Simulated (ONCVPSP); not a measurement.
# Configuration tests for Ba (ONCV)

* Element: barium
* Generator: ONCVPSP 4.0.1
* Type: optimised norm-conserving Vanderbilt (ONCV)
* Functional: PBE
* Relativity: scalar-relativistic
* Frozen core: [Kr] 4d10
* Valence charge: 10
* Reference configuration: 5s2 5p6 5d1 6s1
* Partial waves: 5s+6s: rc 2.30 bohr, ncon 4, nbas 7, qcut 5.8 1/bohr, 2 projectors; 5p: rc 3.00 bohr, ncon 3, nbas 7, qcut 5 1/bohr, 2 projectors, debl 1.1 Ha; 5d: rc 4.00 bohr, ncon 4, nbas 8, qcut 4.5 1/bohr, 2 projectors, debl 2.6 Ha
* Local potential: polynomial inside 2.25 bohr (lpopt 4, dvloc0 0 Ha)
* Core correction: Teter function, fcfact 2.25, rcfact 1.6

Energies are relative to the spin-unpolarised reference configuration 5s2 5p6 5d1 6s1; without spin polarisation the order of configurations can differ from experiment. Not all tests gave a result: 1 of 4 tests not solved or not reliable.

```tsv
valence configuration	charge	ΔE all-electron (eV)	error AE − PS (meV)
5s2 5p6 5d0 6s2	0	-1.332	-1.2
5s2 5p6 5d0 6s1	+1	4.030	-1.1
5s1 5p6 5d0 6s2	+1	37.467	-0.7
```

Levels in the configuration 5s2 5p6 5d0 6s1:

| level | all-electron (eV) | pseudo (eV) |
| --- | --- | --- |
| 5s | -39.341 | -39.322 |
| 5p | -24.361 | -24.354 |
| 6s | -7.584 | -7.584 |

The ONCVPSP run behind this took 6 s (wall time) on one thread (processor not recorded).
